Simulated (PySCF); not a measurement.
PySCF input file for Al₂H₄, SMILES [AlH2][AlH2], PBE0/def2-TZVPD. Geometry: TPSSh-D3(BJ)/def2-TZVP.

```python
import numpy as np
from pyscf import gto, scf, dft, lo
from pyscf.data import radii
from pyscf.prop.polarizability import rks as pol

mol = gto.M(
    atom='''
    Al   -0.00000000    0.00000000   -1.29760760
    Al    0.00000000   -0.00000000    1.29760760
    H     0.95469574    0.95469574   -2.14167675
    H    -0.95469575   -0.95469575   -2.14167675
    H     0.95469575   -0.95469574    2.14167675
    H    -0.95469574    0.95469575    2.14167675
    ''',
    basis='def2-TZVPD',
    charge=0,
    spin=0,
    symmetry=True,
    max_memory=1600,
    verbose=4,
)
mf = dft.RKS(mol, xc='pbe0').density_fit(auxbasis='def2-universal-jkfit')
mf.grids.level = 3
mf.conv_tol = 1e-10
mf.max_cycle = 100
mf.kernel()
mf.analyze()

# [left out here: the lines that compute and print the populations, bond orders and multipoles]
```

It prints:

```
PySCF version 2.14.0

[INPUT] verbose = 4
[INPUT] num. atoms = 6
[INPUT] num. electrons = 30
[INPUT] charge = 0
[INPUT] spin (= nelec alpha-beta = 2S) = 0
[INPUT] symmetry True subgroup None
[INPUT] Mole.unit = angstrom
[INPUT] Symbol           X                Y                Z      unit          X                Y                Z       unit  Magmom
[INPUT]  1 Al     0.000000000000   0.000000000000  -1.297607600000 AA    0.000000000000   0.000000000000  -2.452122981154 Bohr   0.0
[INPUT]  2 Al     0.000000000000   0.000000000000   1.297607600000 AA    0.000000000000   0.000000000000   2.452122981154 Bohr   0.0
[INPUT]  3 H      0.954695740000   0.954695740000  -2.141676750000 AA    1.804113480889   1.804113480889  -4.047182504849 Bohr   0.0
[INPUT]  4 H     -0.954695750000  -0.954695750000  -2.141676750000 AA   -1.804113499786  -1.804113499786  -4.047182504849 Bohr   0.0
[INPUT]  5 H      0.954695750000  -0.954695740000   2.141676750000 AA    1.804113499786  -1.804113480889   4.047182504849 Bohr   0.0
[INPUT]  6 H     -0.954695740000   0.954695750000   2.141676750000 AA   -1.804113480889   1.804113499786   4.047182504849 Bohr   0.0

nuclear repulsion = 60.0324750655961
point group symmetry = D2d, use subgroup D2
symmetry origin: [0. 0. 0.]
symmetry axis x: [ 1.00000000e+00 -5.36483955e-19 -7.32450553e-10]
symmetry axis y: [-0.00000000e+00  1.00000000e+00 -7.32450748e-10]
symmetry axis z: [7.32450553e-10 7.32450748e-10 1.00000000e+00]
num. orbitals of irrep A = 32
num. orbitals of irrep B1 = 32
num. orbitals of irrep B2 = 29
num. orbitals of irrep B3 = 29
number of shells = 50
number of NR pGTOs = 182
number of NR cGTOs = 122
basis = def2-TZVPD
ecp = {}


******** <class 'pyscf.df.df_jk.DFSymAdaptedRKS'> ********
method = DFSymAdaptedRKS
initial guess = minao
damping factor = 0
level_shift factor = 0
DIIS = <class 'pyscf.scf.diis.CDIIS'>
diis_start_cycle = 1
diis_space = 8
diis_damp = 0
SCF conv_tol = 1e-10
SCF conv_tol_grad = None
SCF max_cycles = 100
direct_scf = False
XC library pyscf.dft.libxc version 7.1.2
    S. Lehtola, C. Steigemann, M. J. T. Oliveira, and M. A. L. Marques,  SoftwareX 7, 1–5 (2018)
XC functionals = pbe0
    C. Adamo and V. Barone,  J. Chem. Phys. 110, 6158 (1999)
    M. Ernzerhof and G. E. Scuseria,  J. Chem. Phys. 110, 5029 (1999)
radial grids:
    Treutler-Ahlrichs [JCP 102, 346 (1995); DOI:10.1063/1.469408] (M4) radial grids

becke partition: Becke, JCP 88, 2547 (1988); DOI:10.1063/1.454033
pruning grids: <function nwchem_prune>
grids dens level: 3
symmetrized grids: True
atomic radii adjust function: <function treutler_atomic_radii_adjust>
small_rho_cutoff = 0
Freeze 0 electrons in irreps []
    30 free electrons in irreps A B1 B2 B3
Set gradient conv threshold to 1e-05
Initial guess from minao.
tot grids = 77592
******** <class 'pyscf.df.df.DF'> ********
auxbasis = def2-universal-jkfit
init E= -486.686202367724
HOMO (A) = -0.245605433219138  LUMO (B2) = -0.0992337669374597  gap/eV = 3.98298
cycle= 1 E= -486.975132044247  delta_E= -0.289  |g|= 0.194  |ddm|= 1.75
HOMO (A) = -0.26194088221362  LUMO (B2) = -0.0855999601369319  gap/eV = 4.79848
cycle= 2 E= -486.983970102158  delta_E= -0.00884  |g|= 0.107  |ddm|= 0.31
HOMO (A) = -0.250127531110355  LUMO (B3) = -0.0744717958261019  gap/eV = 4.77984
cycle= 3 E= -486.987220569201  delta_E= -0.00325  |g|= 0.0128  |ddm|= 0.139
HOMO (A) = -0.254452899088733  LUMO (B2) = -0.0770067635838614  gap/eV = 4.82856
cycle= 4 E= -486.987260643499  delta_E= -4.01e-05  |g|= 0.00136  |ddm|= 0.0121
HOMO (A) = -0.254354422933559  LUMO (B3) = -0.0768901699035518  gap/eV = 4.82905
cycle= 5 E= -486.987261356841  delta_E= -7.13e-07  |g|= 0.000286  |ddm|= 0.0026
HOMO (A) = -0.254254528001717  LUMO (B3) = -0.0768175359401768  gap/eV = 4.82831
cycle= 6 E= -486.987261393158  delta_E= -3.63e-08  |g|= 1.86e-05  |ddm|= 0.000541
HOMO (A) = -0.254257935705652  LUMO (B2) = -0.076819863791767  gap/eV = 4.82834
cycle= 7 E= -486.987261393361  delta_E= -2.03e-10  |g|= 1.64e-06  |ddm|= 4.78e-05
HOMO (A) = -0.254258353265918  LUMO (B3) = -0.0768199883801541  gap/eV = 4.82834
cycle= 8 E= -486.987261393363  delta_E= -2.05e-12  |g|= 3.29e-07  |ddm|= 4.18e-06
HOMO (A) = -0.254258278459734  LUMO (B3) = -0.0768199156765452  gap/eV = 4.82834
Extra cycle  E= -486.987261393362  delta_E= 1.14e-12  |g|= 1.56e-07  |ddm|= 7.18e-07
converged SCF energy = -486.987261393362
**** SCF Summaries ****
Total Energy =                        -486.987261393361962
Nuclear Repulsion Energy =              60.032475065596081
One-electron Energy =                 -796.163380894609986
Two-electron Energy =                  249.143644435651879
Two-electron Coulomb Energy =          287.655769511266215
DFT Exchange-Correlation Energy =      -38.512125075614343
HOMO-LUMO gap [eV] =                     4.828343784450140
Wave-function symmetry = A
occupancy for each irrep:      A   B1   B2   B3
                               5    4    3    3
**** MO energy ****
[...]
MO #79 (B3 #18), energy= 0.8612882350871 occ= 0
MO #80 (A #23), energy= 0.912181313217356 occ= 0
MO #81 (B2 #19), energy= 0.920970892062107 occ= 0
MO #82 (B3 #19), energy= 0.920970892062108 occ= 0
MO #83 (B1 #22), energy= 0.929797675834928 occ= 0
MO #84 (B2 #20), energy= 0.945571022138919 occ= 0
MO #85 (B3 #20), energy= 0.945571022138925 occ= 0
MO #86 (B1 #23), energy= 0.945807235517091 occ= 0
MO #87 (B1 #24), energy= 0.973662257420068 occ= 0
MO #88 (B2 #21), energy= 1.09797271502215 occ= 0
MO #89 (B3 #21), energy= 1.09797271502214 occ= 0
MO #90 (A #24), energy= 1.11220004479817 occ= 0
MO #91 (B1 #25), energy= 1.15709507529229 occ= 0
MO #92 (A #25), energy= 1.27859527662145 occ= 0
MO #93 (B1 #26), energy= 1.75758914540877 occ= 0
MO #94 (A #26), energy= 1.77398740151772 occ= 0
MO #95 (B2 #22), energy= 1.79327258872125 occ= 0
MO #96 (B3 #22), energy= 1.79327258872125 occ= 0
MO #97 (A #27), energy= 1.84351851784103 occ= 0
MO #98 (B1 #27), energy= 1.914350287817 occ= 0
MO #99 (B2 #23), energy= 1.95790268167283 occ= 0
MO #100 (B3 #23), energy= 1.95790268167284 occ= 0
MO #101 (A #28), energy= 2.05462518609414 occ= 0
MO #102 (B2 #24), energy= 2.09886196731809 occ= 0
MO #103 (B3 #24), energy= 2.09886196731811 occ= 0
MO #104 (B2 #25), energy= 2.1877468489091 occ= 0
MO #105 (B3 #25), energy= 2.1877468489091 occ= 0
MO #106 (B1 #28), energy= 2.19485231070363 occ= 0
MO #107 (A #29), energy= 2.27818521997208 occ= 0
MO #108 (B2 #26), energy= 2.3876304235425 occ= 0
MO #109 (B3 #26), energy= 2.38763042354251 occ= 0
MO #110 (B1 #29), energy= 2.52656928223814 occ= 0
MO #111 (B1 #30), energy= 2.86357481590001 occ= 0
MO #112 (A #30), energy= 2.86359319715745 occ= 0
MO #113 (B2 #27), energy= 2.91281013441306 occ= 0
MO #114 (B3 #27), energy= 2.9128101344131 occ= 0
MO #115 (A #31), energy= 7.18376989299994 occ= 0
MO #116 (B1 #31), energy= 7.44560889353658 occ= 0
MO #117 (B2 #28), energy= 9.27197355122672 occ= 0
MO #118 (B3 #28), energy= 9.27197355122666 occ= 0
MO #119 (A #32), energy= 9.39872653844561 occ= 0
MO #120 (B2 #29), energy= 9.4543454991059 occ= 0
MO #121 (B3 #29), energy= 9.45434549910597 occ= 0
MO #122 (B1 #32), energy= 9.64925599995873 occ= 0
 ** Mulliken pop on meta-lowdin orthogonal AOs  **
 ** Mulliken pop  **
pop of  0 Al 1s           1.99998
pop of  0 Al 2s           1.99966
pop of  0 Al 3s           1.07226
pop of  0 Al 4s           0.00384
pop of  0 Al 5s           0.00026
pop of  0 Al 6s           0.00014
pop of  0 Al 2px          1.99982
pop of  0 Al 2py          1.99982
pop of  0 Al 2pz          1.99987
pop of  0 Al 3px          0.39394
pop of  0 Al 3py          0.39394
pop of  0 Al 3pz          0.84246
pop of  0 Al 4px          0.00365
pop of  0 Al 4py          0.00365
pop of  0 Al 4pz          0.00689
pop of  0 Al 5px          0.00036
pop of  0 Al 5py          0.00036
pop of  0 Al 5pz          0.00101
pop of  0 Al 6px          0.00008
pop of  0 Al 6py          0.00008
pop of  0 Al 6pz          0.00008
pop of  0 Al 3dxy         0.00369
pop of  0 Al 3dyz         0.00202
pop of  0 Al 3dz^2        0.00653
pop of  0 Al 3dxz         0.00202
pop of  0 Al 3dx2-y2     -0.00000
pop of  0 Al 4dxy         0.00019
pop of  0 Al 4dyz         0.00052
pop of  0 Al 4dz^2        0.00009
pop of  0 Al 4dxz         0.00052
pop of  0 Al 4dx2-y2     -0.00000
pop of  0 Al 5dxy         0.00041
pop of  0 Al 5dyz         0.00098
pop of  0 Al 5dz^2        0.00006
pop of  0 Al 5dxz         0.00098
pop of  0 Al 5dx2-y2     -0.00000
pop of  0 Al 4f-3         0.00000
pop of  0 Al 4f-2         0.00013
pop of  0 Al 4f-1         0.00007
pop of  0 Al 4f+0         0.00057
pop of  0 Al 4f+1         0.00007
pop of  0 Al 4f+2        -0.00000
pop of  0 Al 4f+3         0.00000
pop of  1 Al 1s           1.99998
pop of  1 Al 2s           1.99966
pop of  1 Al 3s           1.07226
pop of  1 Al 4s           0.00384
pop of  1 Al 5s           0.00026
pop of  1 Al 6s           0.00014
pop of  1 Al 2px          1.99982
pop of  1 Al 2py          1.99982
pop of  1 Al 2pz          1.99987
pop of  1 Al 3px          0.39394
pop of  1 Al 3py          0.39394
pop of  1 Al 3pz          0.84246
pop of  1 Al 4px          0.00365
pop of  1 Al 4py          0.00365
pop of  1 Al 4pz          0.00689
pop of  1 Al 5px          0.00036
pop of  1 Al 5py          0.00036
pop of  1 Al 5pz          0.00101
pop of  1 Al 6px          0.00008
pop of  1 Al 6py          0.00008
pop of  1 Al 6pz          0.00008
pop of  1 Al 3dxy         0.00369
pop of  1 Al 3dyz         0.00202
pop of  1 Al 3dz^2        0.00653
pop of  1 Al 3dxz         0.00202
pop of  1 Al 3dx2-y2     -0.00000
pop of  1 Al 4dxy         0.00019
pop of  1 Al 4dyz         0.00052
pop of  1 Al 4dz^2        0.00009
pop of  1 Al 4dxz         0.00052
pop of  1 Al 4dx2-y2     -0.00000
pop of  1 Al 5dxy         0.00041
pop of  1 Al 5dyz         0.00098
pop of  1 Al 5dz^2        0.00006
pop of  1 Al 5dxz         0.00098
pop of  1 Al 5dx2-y2      0.00000
pop of  1 Al 4f-3         0.00000
pop of  1 Al 4f-2         0.00013
pop of  1 Al 4f-1         0.00007
pop of  1 Al 4f+0         0.00057
pop of  1 Al 4f+1         0.00007
pop of  1 Al 4f+2         0.00000
pop of  1 Al 4f+3         0.00000
pop of  2 H 1s            1.12334
pop of  2 H 2s            0.00099
pop of  2 H 3s            0.00082
pop of  2 H 2px           0.00090
pop of  2 H 2py           0.00090
pop of  2 H 2pz           0.00111
pop of  2 H 3px           0.00032
pop of  2 H 3py           0.00032
pop of  2 H 3pz           0.00080
pop of  3 H 1s            1.12334
pop of  3 H 2s            0.00099
pop of  3 H 3s            0.00082
pop of  3 H 2px           0.00090
pop of  3 H 2py           0.00090
pop of  3 H 2pz           0.00111
pop of  3 H 3px           0.00032
pop of  3 H 3py           0.00032
pop of  3 H 3pz           0.00080
pop of  4 H 1s            1.12334
pop of  4 H 2s            0.00099
pop of  4 H 3s            0.00082
pop of  4 H 2px           0.00090
pop of  4 H 2py           0.00090
pop of  4 H 2pz           0.00111
pop of  4 H 3px           0.00032
pop of  4 H 3py           0.00032
pop of  4 H 3pz           0.00080
pop of  5 H 1s            1.12334
pop of  5 H 2s            0.00099
pop of  5 H 3s            0.00082
pop of  5 H 2px           0.00090
pop of  5 H 2py           0.00090
pop of  5 H 2pz           0.00111
pop of  5 H 3px           0.00032
pop of  5 H 3py           0.00032
pop of  5 H 3pz           0.00080
 [note: PySCF takes these on meta-Lowdin orbitals]
 ** Mulliken atomic charges  **
charge of    0Al =      0.25898
charge of    1Al =      0.25898
charge of    2H =     -0.12949
charge of    3H =     -0.12949
charge of    4H =     -0.12949
charge of    5H =     -0.12949
Dipole moment(X, Y, Z, Debye): -0.00000, -0.00000, -0.00000
Mulliken charges [ 0.2072  0.2072 -0.1036 -0.1036 -0.1036 -0.1036] spin [0. 0. 0. 0. 0. 0.]
lowdin charges [ 0.3973  0.3973 -0.1986 -0.1986 -0.1986 -0.1986] spin [0. 0. 0. 0. 0. 0.]
meta_lowdin charges [ 0.259   0.259  -0.1295 -0.1295 -0.1295 -0.1295] spin [0. 0. 0. 0. 0. 0.]
IAO charges [ 0.3766  0.3766 -0.1883 -0.1883 -0.1883 -0.1883] spin [0. 0. 0. 0. 0. 0.]
bond order Al1-Al2: Mayer 0.938, Wiberg (Lowdin) 1.015
bond order Al1-H3: Mayer 0.896, Wiberg (Lowdin) 0.982
bond order Al2-H3: Mayer 0.029, Wiberg (Lowdin) 0.164
bond order Al1-H4: Mayer 0.896, Wiberg (Lowdin) 0.982
bond order Al2-H4: Mayer 0.029, Wiberg (Lowdin) 0.164
bond order H3-H4: Mayer 0.015, Wiberg (Lowdin) 0.137
bond order Al1-H5: Mayer 0.029, Wiberg (Lowdin) 0.164
bond order Al2-H5: Mayer 0.896, Wiberg (Lowdin) 0.982
bond order Al1-H6: Mayer 0.029, Wiberg (Lowdin) 0.164
bond order Al2-H6: Mayer 0.896, Wiberg (Lowdin) 0.982
bond order H5-H6: Mayer 0.015, Wiberg (Lowdin) 0.137
dipole / D [-0. -0. -0.] traceless quadrupole (Buckingham) / D A [[ 3.868   0.      0.    ]
 [ 0.      3.868   0.    ]
 [ 0.      0.     -7.7359]]
ESP charges [ 0.4307  0.4307 -0.2153 -0.2153 -0.2153 -0.2153]
Isotropic polarizability 70.2251303692
Polarizability anisotropy 29.4964245805
```

The calculation finished and met its thresholds.
